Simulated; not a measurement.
Reactions of CH$_{9}$AlSiSn, SMILES `[CH3][AlH][SnH2][SiH3]`.

Isolated molecules relaxed with PBE0-D4/def2-TZVP; ΔE leaves out vibrations. CCSD(T)/CBS is the MP2 limit (def2-TZVPP, def2-QZVPP) plus CCSD(T) − MP2 in def2-TZVPP, frozen cores. This one scheme is used for every species. Functionals use def2-TZVPP. Elements past krypton have def2 core potentials. For Ga, Ge, In, Se, Sn, Te outer-core shells are correlated without core-valence functions, which leaves a few kJ/mol of doubt a bond. Scalar relativity is left out up to krypton. Each species was taken in one conformer, which may not be the lowest. Close contacts that the SMILES don't draw, and that count in the energies: H···Al 1.94 Å in `B[Se][AlH][CH3]`.

| reaction | r2SCAN-D4 (eV) | PBE-D4 (eV) | B2PLYP (eV) | ωB97M-V (eV) |
| --- | --- | --- | --- | --- |
| `[CH3][AlH][SnH2][SiH3]` + `C=C(C)C` → `C=[C](C)[AlH][CH3]` + `[CH3][SnH2][SiH3]` | 0.42 | 0.45 | 0.36 | 0.35 |
| `[CH3][AlH][SnH2][SiH3]` + `FCO[SiH2][SiH3]` → `[CH3][AlH][O][SiH2][SiH3]` + `F[CH2][SnH2][SiH3]` | -1.31 | -1.18 | -1.39 | -1.35 |
| `[CH3][AlH][SnH2][SiH3]` + `CNCS` → `CNCS[SiH3]` + `[CH3][AlH][SnH3]` | -0.41 | -0.35 | -0.36 | -0.37 |
| `[CH3][AlH][SnH2][SiH3]` + `[CH2]1[CH2][GaH]1` → `[SiH3][CH]1[CH2][GaH]1` + `[CH3][AlH][SnH3]` | -0.28 | -0.38 | -0.29 | -0.29 |
| `[CH3][AlH][SnH2][SiH3]` + `FB[CH2][GeH3]` → `F[BH][SnH2][SiH3]` + `[CH3][AlH][CH2][GeH3]` | 0.84 | 0.84 | 0.83 | 0.81 |
| `[CH3][AlH][SnH2][SiH3]` + `OC=[Se]` → `[CH3][AlH][SnH2][OH]` + `[SiH3]C=[Se]` | 0.09 | 0.18 | -0.10 | -0.04 |
| `[CH3][AlH][SnH2][SiH3]` + `B[SeH]` → `B[Se][AlH][CH3]` + `[SiH3][SnH3]` | -0.86 | -0.79 | -0.76 | -0.84 |
| `[CH3][AlH][SnH2][SiH3]` + `[F][InH][F]` → `[F][In]([F])[SiH3]` + `[CH3][AlH][SnH3]` | -0.15 | -0.16 | -0.19 | -0.15 |
| `[CH3][AlH][SnH2][SiH3]` + `B[TeH]` → `[BH2][SnH2][SiH3]` + `[CH3][AlH][TeH]` | 0.13 | 0.20 | 0.10 | 0.07 |
| `[CH3][AlH][SnH2][SiH3]` + `[SiH3]N[SiH2]Cl` → `[CH3][AlH][NH][SiH2]Cl` + `[SiH3][SnH2][SiH3]` | -0.45 | -0.44 | -0.42 | -0.42 |

Task: Give the CCSD(T)/CBS values in the same order. (Estimate.)

Result: Computed: 0.37, -1.38, -0.32, -0.25, 0.82, -0.17, -0.81, -0.13, 0.09, -0.40 eV.

Largest T1 diagnostic: 0.017, for `[F][InH][F]`.

Wall times of runs on species here (4 to 14 atoms): PBE-D4/def2-TZVPP single point (29 runs), 1.2 to 4.3 s each; B97M-V/def2-TZVPP single point (18 runs), 4 to 14 s each; PBE0-D4/def2-TZVP relaxation (29 runs), 7 s to 5.7 min each; PBE0-D4/def2-TZVP vibrational analysis (18 runs), 26 s to 2.6 min each. They ran on 2 to 4 threads of various AMD EPYC, Arm Neoverse and Intel Xeon processors (where recorded). Some hosts were shared with other jobs. The program was a development build.
